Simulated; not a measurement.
Th4+, 86 electrons, occupied as [Rn] (the NIST ground configuration).

Method: scalar-relativistic Kohn-Sham, LDA (Slater exchange, Perdew-Wang correlation), spin-polarised, spherical densities, finite nucleus; Fermi nuclear charge, rms radius 5.7848 fm; computed with a radial shooting solver on a logarithmic mesh with Libxc functionals.

Energy parts (Ry):
part                        energy
total                  -52835.4872
kinetic                 61499.2135
electron-nucleus      -132986.2066
Hartree                 19529.6145
exchange-correlation     -878.1086

Orbitals (lengths in bohr, moments of r in powers of bohr; r(max) is where P^2 peaks):
orbital,occ.,eigenvalue (Ry),r(max),<1/r>,<r^4>
1s,2,-8074.701,0.008461,117.8,2.206e-07
2s,2,-1499.654,0.05000,27.76,0.00003054
2p,6,-1256.878,0.04244,23.48,0.00002716
3s,2,-377.7218,0.1413,10.25,0.001080
3p,6,-309.8998,0.1435,9.041,0.001266
3d,10,-248.7305,0.1171,8.412,0.0009748
4s,2,-96.74741,0.3151,4.468,0.02215
4p,6,-74.55301,0.3357,3.952,0.03047
4d,10,-51.45500,0.3391,3.569,0.03869
4f,14,-26.70753,0.2959,3.221,0.04683
5s,2,-23.25560,0.6594,1.999,0.4141
5p,6,-16.46019,0.7321,1.728,0.6821
5d,10,-9.13321,0.8341,1.423,1.444
6s,2,-5.78318,1.404,0.8686,9.174
6p,6,-4.06311,1.655,0.7145,18.92

The highest occupied level is 6p at -55.281 eV. The density falls to 0.001 e/bohr^3 at r = 3.49 bohr. Summed over all electrons, <r^2> = 47.41 bohr^2, which gives a Langevin (diamagnetic) susceptibility term of -37.5 x 10^-6 cm^3/mol. For comparison, the ionisation energy in NIST's Atomic Spectra Database is 58 eV (theoretical). In exact Kohn-Sham theory the highest level is minus the ionisation energy, but local and semilocal functionals leave it too shallow, through self-interaction and a potential that decays too fast; potentials with the right tail come closer.

Beside tabulated values, note that scalar-relativistic runs lack spin-orbit coupling.

The calculation behind this took 0.28 s of wall time on one thread (processor not recorded).
